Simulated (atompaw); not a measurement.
## N PAW (atompaw): all-electron and pseudo phase curves

N (Z = 7), PAW, made with atompaw 4.2.0.5 (LDA (PW92), non-relativistic). Core [He], reference 2s2 2p2 (charge +1). Waves: 2s (bound): rc 1.40 bohr; 2s channel at 0.4 Ry: rc 0.70 bohr; 2p (bound): rc 1.35 bohr; 2p channel at 2.05 Ry: rc 1.35 bohr; 3d channel at 0.05 Ry: rc 1.40 bohr. Local part: bessel scheme, radius 1.00 bohr. Core correction: smooth core density matched at 0.90 bohr. Augmentation charge: besselshape compensation charge, radius 1.35 bohr; PAW radius 1.40 bohr; waves and projectors: custom polynom vanderbiltortho.

The phase is arctan(r·u′/u) with u = r·R(r), unwrapped; energies in Ry, scanned from -4 to 5 Ry. A pole is an energy at which the radial function vanishes at the test radius. The pseudo phase is shifted by a multiple of π to meet the all-electron one at the reference energy, and phase errors are pseudo minus all-electron; the curves can meet again beyond the range given. Levels narrower than the energy grid can be missing from the lists of poles.

Task: For each channel, where are the poles, and over which energies does the pseudopotential scatter like the atom?

Result:

```json
{"channel": "s", "radius (bohr)": "1.40", "reference energy (Ry)": "-2.37", "poles, all-electron": "0.81", "poles, pseudo": "0.80, 1.32", "unbroken range about the reference energy with phases within 0.05 rad": "below 1.2", "phase error 1 Ry above the reference energy (rad)": "-0.000"}
{"channel": "p", "radius (bohr)": "1.40", "reference energy (Ry)": "-1.53", "poles, all-electron": "0.83", "poles, pseudo": "0.83", "unbroken range about the reference energy with phases within 0.05 rad": "the whole range", "phase error 1 Ry above the reference energy (rad)": "+0.000"}
{"channel": "d", "radius (bohr)": "1.40", "reference energy (Ry)": "0.05", "poles, all-electron": "none", "poles, pseudo": "none", "unbroken range about the reference energy with phases within 0.05 rad": "the whole range", "phase error 1 Ry above the reference energy (rad)": "+0.000"}
```

Phases in the p channel:

```csv
E (Ry),all-electron,pseudo
-4.00,1.026,1.026
-3.76,0.984,0.984
-3.52,0.932,0.932
-3.28,0.866,0.866
-3.04,0.782,0.782
-2.80,0.670,0.670
-2.56,0.518,0.519
-2.32,0.314,0.314
-2.08,0.048,0.048
-1.84,-0.262,-0.262
-1.60,-0.565,-0.565
-1.36,-0.818,-0.818
-1.12,-1.010,-1.010
-0.88,-1.151,-1.151
-0.64,-1.258,-1.258
-0.40,-1.339,-1.339
-0.16,-1.403,-1.403
0.08,-1.455,-1.455
0.32,-1.498,-1.498
0.56,-1.535,-1.535
0.80,-1.567,-1.567
1.04,-1.595,-1.595
1.28,-1.621,-1.621
1.52,-1.644,-1.644
1.76,-1.666,-1.666
2.00,-1.687,-1.687
2.24,-1.707,-1.707
2.48,-1.726,-1.726
2.72,-1.746,-1.746
2.96,-1.765,-1.765
3.20,-1.785,-1.785
3.44,-1.806,-1.806
3.68,-1.827,-1.827
3.92,-1.849,-1.849
4.16,-1.873,-1.873
4.40,-1.899,-1.898
4.64,-1.927,-1.926
4.88,-1.957,-1.957
```

Timing: the atompaw run behind this took 0.23 s on one thread (processor not recorded).
